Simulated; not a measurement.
Reactions of Ge2H6Te (`[GeH3][Te][GeH3]`).

Gas-phase electronic energies from the program, PBE0-D4/def2-TZVP geometries. CCSD(T)/CBS adds triple-zeta CCSD(T) − MP2 to the extrapolated MP2 energy (def2 sets, frozen cores). This one scheme is used for every species. DFT in def2-TZVPP. def2 core potentials past Kr. For Ge, Te outer-core shells are correlated without core-valence functions, which leaves a few kJ/mol of doubt a bond. Scalar relativity is left out up to krypton. One conformer a species, not always the lowest.

```csv
reaction,CCSD(T)/CBS(def2) (kcal/mol)
`[GeH3][Te][GeH3]` + acetic acid → `CC(=O)[O][GeH3]` + `[GeH3][TeH]`,9.3
`[GeH3][Te][GeH3]` + `BNC` → `B[N](C)[GeH3]` + `[GeH3][TeH]`,?
`[GeH3][Te][GeH3]` + `CO[SiH](C)C` → `CO[SiH](C)[GeH3]` + `C[Te][GeH3]`,?
`[GeH3][Te][GeH3]` + `NCS` → `NC[S][GeH3]` + `[GeH3][TeH]`,?
`[GeH3][Te][GeH3]` + `CC1CC1=N` → `N=C1C[CH]1[GeH3]` + `C[Te][GeH3]`,17.8
`[GeH3][Te][GeH3]` + `N[SiH3]` → `[SiH3][NH][GeH3]` + `[GeH3][TeH]`,14.9
`[GeH3][Te][GeH3]` + `OCBCl` → `ClBC[O][GeH3]` + `[GeH3][TeH]`,14.1
`[GeH3][Te][GeH3]` + `CBN` → `N[BH][GeH3]` + `C[Te][GeH3]`,26.4
`[GeH3][Te][GeH3]` + `N=CO` → `N=[C](O)[GeH3]` + `[GeH3][TeH]`,21.7
`[GeH3][Te][GeH3]` + `OC(O)F` → `OC(F)[O][GeH3]` + `[GeH3][TeH]`,9.4
```

Problem. Fill in the missing values. (Estimate.)

Solution. The program gave: `[GeH3][Te][GeH3]` + `BNC` → `B[N](C)[GeH3]` + `[GeH3][TeH]`: +17.3 kcal/mol; `[GeH3][Te][GeH3]` + `CO[SiH](C)C` → `CO[SiH](C)[GeH3]` + `C[Te][GeH3]`: +23.4 kcal/mol; `[GeH3][Te][GeH3]` + `NCS` → `NC[S][GeH3]` + `[GeH3][TeH]`: +4.0 kcal/mol.

Largest T1 diagnostic: 0.015, for `CC(=O)O`.

Wall-clock times of runs on species here (6 to 15 atoms): PBE0-D4/def2-TZVPP single point (23 runs), 0.6 to 4.4 s each on 2 to 8 threads; PBE0-D4/def2-TZVP vibrational analysis (18 runs), 15 s to 3.8 min each on 2 to 8 threads, plus one NVIDIA H100 GPU for one of the runs. They ran on various AMD EPYC, Arm Neoverse and Intel Xeon processors (where recorded). Some hosts and some GPUs were shared with other jobs. The program was a development build.
